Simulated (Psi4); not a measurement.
C4H5 (SMILES [C]1=CCC1), doublet, at a GFN2-xTB geometry.

Input for Psi4:
```
memory 2 GB

molecule {
0 2
  C    -0.02205061   -0.68473402    0.84115130
  C    -0.00826608    0.63490979    0.88350398
  C     0.00201276   -0.84177276   -0.65304234
  C     0.01874293    0.70825289   -0.63453241
  H    -0.01290424    1.39550575    1.63691836
  H    -0.88690102   -1.29361008   -1.08611356
  H     0.89519009   -1.31321238   -1.05535354
  H     0.92842902    1.14581919   -1.04347686
  H    -0.86644785    1.16556213   -1.07445758
}

set basis cc-pvdz
set reference uks

energy('cam-b3lyp')
print_variables()
```

Task: Predict the total energy from CAM-B3LYP/cc-pVDZ (Psi4 1.11).

Result: -155.1953 Eh

Task: What is the computed dipole moment (CAM-B3LYP/cc-pVDZ)?

Result: 1.34 D

Task: Give the number of basis functions at the level CAM-B3LYP/cc-pVDZ.

Result: 81

Task: Give the nuclear repulsion energy at the level CAM-B3LYP/cc-pVDZ.

Result: 106.5764 Eh

Task: Give the <S^2> at the level CAM-B3LYP/cc-pVDZ.

Result: 0.759

These values belong to the state on which the SCF converged, which isn't shown to be the lowest.

Task: Roughly what does it cost on one core?

Result: very roughly 17 core-seconds.
